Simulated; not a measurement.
Computed with an electronic-structure code on PBE0-D4/def2-TZVP structures; ΔE is electronic, products minus reactants. CBS: MP2 limit from def2 TZ/QZ plus the TZ coupled-cluster correction, frozen cores. Double bonds are as drawn, so ΔE can hold a change between cis and trans. DFT in def2-TZVPP. B3LYP here is the variant with VWN-RPA as its local correlation; programs differ in this. For Br outer-core shells are correlated without core-valence functions, which leaves a few kJ/mol of doubt a bond. Scalar relativity is left out up to krypton. One conformer a species, not always the lowest.

Consider the formal exchange of groups at the Al–F bond: `[NH2][Al]([F])[SH]` + `FC/C=C/Br` → `[NH2][Al]([SH])[CH2]F` + `F/C=C/Br`.

`[NH2][Al]([F])[SH]`:

Cartesian coordinates in Å:
```
N 0.437 1.360 -0.319
Al -0.286 -0.148 0.202
F -1.634 -0.115 1.149
S 0.547 -2.072 -0.367
H 0.085 2.273 -0.081
H 1.258 1.435 -0.896
H -0.407 -2.733 0.312
```

`FC/C=C/Br`:

```xyz
9

F    -0.140   -1.199    1.840
C     0.304   -1.012    0.541
C     0.223    0.427    0.174
C    -0.504    0.841   -0.850
Br   -0.609    2.634   -1.390
H     1.339   -1.367    0.501
H    -0.309   -1.628   -0.122
H     0.793    1.128    0.774
H    -1.096    0.178   -1.468
```

`[NH2][Al]([SH])[CH2]F`:

```xyz
10

N    -1.425   -0.679   -0.634
Al    0.163   -0.355    0.051
S     1.565   -1.956    0.567
C     0.699    1.521    0.369
F    -0.343    2.367   -0.042
H    -2.066    0.062   -0.870
H    -1.826   -1.576   -0.847
H     0.729   -2.930    0.170
H     0.904    1.736    1.424
H     1.599    1.811   -0.187
```

`F/C=C/Br`:

Cartesian coordinates in Å:
```
F -0.441 -0.920 1.533
C -0.534 -0.251 0.383
C 0.549 0.169 -0.242
Br 0.432 1.109 -1.855
H -1.554 -0.104 0.050
H 1.548 -0.003 0.131
```

Task: Is it downhill or uphill in electronic energy at CCSD(T)/CBS, and by how much? (Estimate.)

Result: the program gave: Uphill: ΔE = +2.82 eV.

Task: What do these levels give: B3LYP-D4, HF/def2-TZVPP, MP2/def2-TZVPP, CCSD(T)/def2-TZVPP, MP2/def2-QZVPP, MP2/CBS(def2)? (An estimate is asked.)

Result: the program gave: B3LYP-D4 2.67, HF/def2-TZVPP 2.83, MP2/def2-TZVPP 2.93, CCSD(T)/def2-TZVPP 2.79, MP2/def2-QZVPP 2.95, MP2/CBS(def2) 2.96 eV.

Largest T1 diagnostic among the species: 0.011.

From PBE to PBE0 (25 % exact exchange), in def2-TZVPP and without D4, ΔE moves by +0.10 eV.

Wall times of runs on species here (6 to 10 atoms): PBE0-D4/def2-TZVPP single point (4 runs), 2.6 to 4.8 s each; B3LYP-D4/def2-TZVPP single point (4 runs), 3.7 to 7 s each; MP2/def2-QZVPP single point (4 runs), 15 to 29 s each; PBE0-D4/def2-TZVP relaxation (4 runs), 25 to 51 s each; PBE0-D4/def2-TZVP vibrational analysis (3 runs), 86 s to 1.9 min each; CCSD(T)/def2-TZVPP single point (4 runs), 54 s to 3.4 min each. They ran on 2 to 4 threads of various AMD EPYC and Arm Neoverse processors (where recorded). Some hosts were shared with other jobs. The program was a development build.
